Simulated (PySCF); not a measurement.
Computed shifts of a molecule C2H4BFO2, KT2/pcSseg-1 in PySCF, GIAO, gas phase, equivalent atoms averaged, in ppm (number of nuclei): ¹³C: 77.9 (1), 69.7 (1). ¹⁹F: -113.9 (1). ¹H: 4.71 (1), 4.65 (1), 4.22 (1), 0.77 (1). References: ¹⁷O against H2O (σ = 330.4 ppm); ¹³C against TMS (σ = 185.1 ppm); ¹¹B against BF3 (σ = 89.8 ppm); ¹⁹F against CFCl3 (σ = 127.1 ppm); ¹H against TMS (σ = 31.47 ppm), references at their B3LYP-D3(BJ)/def2-TZVP geometries, non-relativistic. The structure is a stationary point at PBE0-D3(BJ)/def2-SVP. Other conformers were not sampled.

### Question
Identify the compound among the candidates.
A. FB1COCO1
B. O[C@@H]1COB1F
C. CB(F)C(=O)O
D. C=C(F)B(O)O

### Answer
B, O[C@@H]1COB1F
